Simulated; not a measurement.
The cluster Ge2C3. Total charge 0; triplet. Geometry PBE-D4/def2-SVP; atoms count from 1.

```xyz
5

Ge   -1.801   -0.817   -2.459
Ge    1.797    0.803    2.467
C     0.741    0.343    1.014
C     0.002    0.005   -0.003
C    -0.739   -0.334   -1.019
```

At PBE0-D4/def2-TZVP a singlet of charge 0 lies 1.29 eV below the triplet, each at its own geometry. The structure comes from a short search, and lower isomers may exist.

(1) Estimate the Mulliken populations from the PBE0/def2-TZVP orbitals of the program.

(2) Where does the spin sit?

(3) And the Mayer bond orders between bonded heavy atoms (over 0.3)?

Answers

(1) 
| atom | charge (e) | spin (α − β) |
| --- | --- | --- |
| Ge1 | 0.13 | 0.66 |
| Ge2 | 0.13 | 0.66 |
| C3 | 0.07 | 0.30 |
| C4 | -0.40 | 0.08 |
| C5 | 0.07 | 0.30 |
Mulliken values and Mayer orders depend strongly on the basis.

(2) Summed by element: Ge 1.31, C 0.69, of 2 unpaired in all. Largest on single atoms: Ge2 0.66, Ge1 0.66, C3 0.30.

(3) Ge1–C5 1.20 (1.85 Å); Ge2–C3 1.20 (1.85 Å); C3–C4 2.31 (1.30 Å); C4–C5 2.31 (1.30 Å).
